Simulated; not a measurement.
Species: a nucleus of charge 60.3 with 60 electrons. Configuration: [Xe] 4f5 6s1. All-electron calculation, scalar-relativistic Kohn-Sham, SCAN, spin-polarised, spherical densities, finite nucleus; open shells are filled with parallel spins first (spin-orbit coupling, left out, can overturn this in heavy ions); meta-GGA in the generalised Kohn-Sham scheme; Fermi nuclear charge, rms radius 4.962 fm. Program: a radial shooting solver on a logarithmic mesh with Libxc functionals.

Radial electron density D(r) = 4 pi r^2 rho(r):

| r (bohr) | D(r) (e/bohr) | spin D(r) |
|---|---|---|
| 0.002101 | 10.75 | 0.000570 |
| 0.002871 | 17.15 | 0.000899 |
| 0.003891 | 26.16 | 0.00134 |
| 0.005315 | 38.57 | 0.00191 |
| 0.007261 | 53.43 | 0.00249 |
| 0.009841 | 67.78 | 0.00281 |
| 0.01344 | 77.91 | 0.00247 |
| 0.01837 | 79.16 | 0.00114 |
| 0.02489 | 73.23 | -0.000697 |
| 0.03401 | 70.69 | -0.00150 |
| 0.04646 | 83.46 | 0.000112 |
| 0.06296 | 102.3 | 0.000601 |
| 0.08602 | 100.7 | -0.00619 |
| 0.1175 | 80.72 | -0.000722 |
| 0.1593 | 82.44 | 0.0990 |
| 0.2176 | 90.62 | 0.469 |
| 0.2972 | 58.39 | 1.35 |
| 0.4028 | 34.86 | 2.79 |
| 0.5503 | 41.66 | 4.10 |
| 0.7519 | 30.47 | 4.20 |
| 1.019 | 14.55 | 3.38 |
| 1.392 | 9.268 | 1.96 |
| 1.902 | 5.330 | 0.783 |
| 2.577 | 1.918 | 0.455 |
| 3.521 | 0.6101 | 0.410 |
| 4.81 | 0.2851 | 0.275 |
| 6.519 | 0.09435 | 0.0942 |
| 8.907 | 0.01324 | 0.0132 |
| 12.17 | 0.0009911 | 0.000991 |

D(r) has 4 maxima, at r = 0.0163, 0.0727, 0.204, 0.564 bohr, and minima at 0.0314, 0.134, 0.409 bohr, inside which lie 1.95, 11.13, 29.16 electrons.

Time and hardware: the calculation behind this took 0.87 s of wall time on one thread (processor not recorded).
